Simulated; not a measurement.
The oganesson ion Og0.25+, 117.75 electrons, occupied as [Rn] 5f14 6d10 7s2 7p5.75 (fractional occupations, a model configuration).

Method: scalar-relativistic Kohn-Sham, LDA (Slater exchange, Perdew-Wang correlation), spin-unpolarised, spherical densities, finite nucleus; Fermi nuclear charge, rms radius 6.14 fm (estimated from 0.836 A^(1/3) + 0.57 fm); computed with a radial shooting solver on a logarithmic mesh with Libxc functionals.

Energy parts (eV):
| part | energy |
|---|---|
| total | -1472982.41 |
| kinetic | 2054291.09 |
| electron-nucleus | -4019478.03 |
| Hartree | 512085.94 |
| exchange-correlation | -19881.42 |

Orbitals (lengths in bohr, moments of r in powers of bohr; r(max) is where P^2 peaks):
| orbital | occ. | eigenvalue (eV) | r(max) | <r^2> | <1/r> |
|---|---|---|---|---|---|
| 1s | 2 | -222530.3 | 0.004494 | 0.0001154 | 217.0 |
| 2s | 2 | -46593.22 | 0.03070 | 0.001666 | 51.14 |
| 2p | 6 | -33534.14 | 0.02961 | 0.001858 | 33.78 |
| 3s | 2 | -12665.37 | 0.09004 | 0.01099 | 17.88 |
| 3p | 6 | -9208.544 | 0.1007 | 0.01391 | 13.25 |
| 3d | 10 | -7342.961 | 0.08394 | 0.01203 | 11.78 |
| 4s | 2 | -3731.707 | 0.2002 | 0.04902 | 7.767 |
| 4p | 6 | -2616.002 | 0.2292 | 0.06471 | 6.064 |
| 4d | 10 | -1908.699 | 0.2325 | 0.07005 | 5.387 |
| 4f | 14 | -1281.939 | 0.1948 | 0.06243 | 5.007 |
| 5s | 2 | -1035.019 | 0.3961 | 0.1850 | 3.706 |
| 5p | 6 | -657.0813 | 0.4618 | 0.2563 | 2.941 |
| 5d | 10 | -393.5954 | 0.5064 | 0.3241 | 2.520 |
| 5f | 14 | -157.0559 | 0.5456 | 0.4304 | 2.114 |
| 6s | 2 | -224.2869 | 0.7667 | 0.7155 | 1.742 |
| 6p | 6 | -114.3167 | 0.9344 | 1.114 | 1.334 |
| 6d | 10 | -38.3341 | 1.147 | 1.909 | 1.001 |
| 7s | 2 | -30.0418 | 1.614 | 3.566 | 0.7282 |
| 7p | 5.75 | -9.1436 | 2.248 | 7.992 | 0.4759 |

The highest occupied level is 7p at -9.144 eV. Summed over all electrons, <r^2> = 93.77 bohr^2, which gives a Langevin (diamagnetic) susceptibility term of -74.3 x 10^-6 cm^3/mol. The density falls to 0.001 e/bohr^3 at r = 4.70 bohr.

Run time: the calculation behind this took 0.2 s (wall time) on one thread (processor not recorded).
